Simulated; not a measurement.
Consider the hydrogenolysis of the Si–S bond: `C/N=C\[SiH2]S` + H₂ → `C/N=C\[SiH3]` + H₂S.

Gas-phase electronic energies from the program, PBE0-D4/def2-TZVP geometries. CCSD(T)/CBS is the MP2 limit (def2-TZVPP, def2-QZVPP) plus CCSD(T) − MP2 in def2-TZVPP, frozen cores. This one scheme is used for every species. Double bonds are as drawn, so ΔE can hold a change between cis and trans. DFT in def2-TZVPP. B3LYP here is the variant with VWN-RPA as its local correlation; programs differ in this. One conformer a species, not always the lowest.

| level | ΔE (kJ/mol) | difference from CCSD(T)/CBS |
| --- | --- | --- |
| PBE-D4 | 43.3 | 4.5 |
| r2SCAN-D4 | 43.2 | 4.4 |
| B3LYP-D4 | 37.3 | -1.5 |
| ωB97X-V | 35.0 | -3.8 |
| B2PLYP | 32.3 | -6.5 |
| PBE0 | 34.1 | -4.7 |
| B3LYP | 26.0 | -12.8 |
| HF/def2-TZVPP | 14.1 | -24.7 |
| SCS-MP2/def2-TZVPP | 35.8 | -3.0 |
| CCSD/CBS(def2) | 33.5 | -5.3 |
| CCSD(T)/CBS | 38.8 | 0 |

Largest T1 diagnostic among the species: 0.012.

In def2-TZVPP, CCSD(T) changes the Hartree–Fock value by +19.7 kJ/mol (the triples alone add +5.3 kJ/mol) and MP2 changes it by +30.1 kJ/mol. The D4 term adds +11.3 kJ/mol with B3LYP and +6.4 kJ/mol with PBE0; it sums over pairs of atoms, weighted by their polarisabilities, and B3LYP, whose exchange is more repulsive, gets the larger term.

CCSD(T)/CBS has its own doubt, a few kJ/mol and more with outer-core shells, so smaller differences from it don't rank the levels.

Wall times of runs on species here (2 to 12 atoms): PBE-D4/def2-TZVPP single point (4 runs), 0.1 to 3.6 s each; r2SCAN-D4/def2-TZVPP single point (4 runs), 0.2 to 7.5 s each; wB97X-V/def2-TZVPP single point (4 runs), 0.15 to 12 s each; CCSD(T)/def2-TZVPP single point (4 runs), 0.1 s to 8.3 min each. They ran on 2 to 4 threads of Arm Neoverse V1 or Intel Xeon Platinum 8259CL (where recorded). Some hosts were shared, and the program was a development build.
